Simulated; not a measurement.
# Molecular dynamics of GaH3N

Input file:

```yaml
crystal:
  periodic: [false, false, false]
  atoms:
    - { symbol: "N", position_ang: [0.398447, -0.989938, 0.108476] }
    - { symbol: Ga, position_ang: [-0.530575, 0.559832, -0.232236] }
    - { symbol: H, position_ang: [0.547287, -1.199875, 1.114087] }
    - { symbol: H, position_ang: [-1.414339, 1.088607, -1.422773] }
    - { symbol: H, position_ang: [0.999169, 0.541375, 0.432447] }
magnetization:
  spin_polarized: true
  initial_magnetization: 1
basis:
  gaussian: { orbitals: def2-SVP }
hamiltonian:
  xc: pbe
  dispersion: d4
md:
  timestep: 0.5
  n_steps: 200
  ensemble: nve
  temperature: 300.0
  initial_velocities: maxwell_boltzmann
  seed: 4630
```

Run as:

```bash
$ dft run input.yaml --threads 1 --pin off --max-ram 2048MiB --backend cpu --events-out ev --progress --plain --runs-dir out
```

It starts at the highest image of a converged band. Of that band: The profile has 2 maxima (images 4, 6) with wells between them (image 5): this band takes more than one step, which may be the mechanism or a detour left from its start path. Neighbouring images differ by up to 2.2 eV, so the band resolves the path poorly. A vibrational analysis at the climbing image gives one clearly imaginary mode, 1236i cm⁻¹: a first-order saddle point.

Output, in part (step lines, the closing report, with atoms numbered from 0):

```
md step     0: t =     0.00 fs  T =   300.0 K  F+E_penalty+E_count = -53895.88857301 eV  E_kin = 0.116334 eV  conserved = -53895.77223901 eV  (43 SCF iters)
md step     1: t =     0.50 fs  T =   293.2 K  F+E_penalty+E_count = -53895.88587955 eV  E_kin = 0.113696 eV  conserved = -53895.77218350 eV  (33 SCF iters)
md step     2: t =     1.00 fs  T =   274.3 K  F+E_penalty+E_count = -53895.87844243 eV  E_kin = 0.106355 eV  conserved = -53895.77208778 eV  (33 SCF iters)
md step     3: t =     1.50 fs  T =   246.8 K  F+E_penalty+E_count = -53895.86767471 eV  E_kin = 0.095702 eV  conserved = -53895.77197300 eV  (33 SCF iters)
md step     4: t =     2.00 fs  T =   215.3 K  F+E_penalty+E_count = -53895.85532794 eV  E_kin = 0.083471 eV  conserved = -53895.77185723 eV  (34 SCF iters)
md step     5: t =     2.50 fs  T =   184.2 K  F+E_penalty+E_count = -53895.84318237 eV  E_kin = 0.071425 eV  conserved = -53895.77175689 eV  (34 SCF iters)
md step     6: t =     3.00 fs  T =   157.6 K  F+E_penalty+E_count = -53895.83279093 eV  E_kin = 0.061110 eV  conserved = -53895.77168135 eV  (33 SCF iters)
md step     7: t =     3.50 fs  T =   138.5 K  F+E_penalty+E_count = -53895.82532918 eV  E_kin = 0.053697 eV  conserved = -53895.77163183 eV  (34 SCF iters)
[... lines left out ...]
Total energy: -53896.78443210 eV, -1980.6702953272 hartree
Atom 0 at     0.566464    -1.003806     0.199680 Å, force     2.253005    -1.961218    -0.134211 eV/Å
Atom 1 at    -0.566522     0.593568    -0.251190 Å, force     0.814604    -0.625007     0.765163 eV/Å
Atom 2 at     0.727589    -1.097783     1.205250 Å, force    -1.029542     1.094856     1.074949 eV/Å
Atom 3 at    -1.942808     1.103921    -1.182989 Å, force     0.529672    -0.601392    -0.084123 eV/Å
Atom 4 at     1.499004    -1.716802     0.145191 Å, force    -2.567740     2.092762    -1.621778 eV/Å
Dipole moment:     0.160941    -0.072165     0.081269 e Å
```

The steps, from the saved trajectory:

| time (fs) | T (K) | potential energy less start (eV) | conserved less start (meV/atom) |
| --- | --- | --- | --- |
| 0.0 | 300 | 0.000 | 0.00 |
| 3.0 | 158 | 0.056 | 0.11 |
| 6.0 | 204 | 0.038 | 0.15 |
| 9.0 | 849 | -0.212 | 0.26 |
| 12.0 | 2880 | -1.002 | -0.35 |
| 15.0 | 3391 | -1.191 | 1.58 |
| 18.0 | 4534 | -1.645 | -0.55 |
| 21.0 | 3239 | -1.138 | 0.37 |
| 24.0 | 5063 | -1.860 | -2.63 |
| 27.0 | 4340 | -1.580 | -2.64 |
| 30.0 | 2222 | -0.744 | 0.31 |
| 33.0 | 2106 | -0.700 | 0.11 |
| 36.0 | 1481 | -0.459 | -0.26 |
| 39.0 | 2538 | -0.876 | -1.68 |
| 42.0 | 747 | -0.171 | 0.47 |
| 45.0 | 2635 | -0.911 | -1.14 |
| 48.0 | 1760 | -0.561 | 1.00 |
| 51.0 | 2552 | -0.874 | -0.11 |
| 54.0 | 2420 | -0.821 | 0.30 |
| 57.0 | 3471 | -1.239 | -1.78 |
| 60.0 | 4006 | -1.446 | -1.75 |
| 63.0 | 1980 | -0.649 | 0.43 |
| 66.0 | 3454 | -1.226 | -0.54 |
| 69.0 | 2797 | -0.960 | 1.63 |
| 72.0 | 3453 | -1.226 | -0.70 |
| 75.0 | 2166 | -0.722 | 0.37 |
| 78.0 | 4103 | -1.478 | -0.57 |
| 81.0 | 3547 | -1.253 | 1.15 |
| 84.0 | 3510 | -1.249 | -0.80 |
| 87.0 | 1418 | -0.431 | 0.43 |
| 90.0 | 3237 | -1.147 | -1.64 |
| 93.0 | 2979 | -1.045 | -1.30 |
| 96.0 | 1813 | -0.585 | 0.32 |
| 99.0 | 1798 | -0.581 | 0.04 |

The run went to its last step. The conserved energy stayed within 3.1 meV per atom of its start (net change -0.52 meV per atom), so the integration is sound. The system heated up, since it started high on the potential surface and ran downhill. A run of 0.1 ps of so small a system gives no equilibrium averages.

The step under study would form N1–H5 and break Ga2–H5. These pairs go: N1–H5 1.68 → 1.18 Å, Ga2–H5 1.67 → 3.12 Å. In the last frame they stand as after the step (other bonds may differ from the relaxed reactants and products). These pairs come and go: their bonding changes 18 times, last at 98 of 100 fs, so the outcome isn't settled. It ends as one piece, GaH3N. Pairs count as bonded within 1.25 times the sum of covalent radii (0.12 Å more for H–H).

Last frame:

```xyz
5
Properties=species:S:1:pos:R:3
N 0.567 -1.004 0.200
Ga -0.567 0.594 -0.251
H 0.728 -1.098 1.205
H -1.943 1.104 -1.183
H 1.499 -1.717 0.145
```

The run took 5.5 min on 1 thread of Arm Neoverse V2 (shared host), peak memory 0.11 GiB.
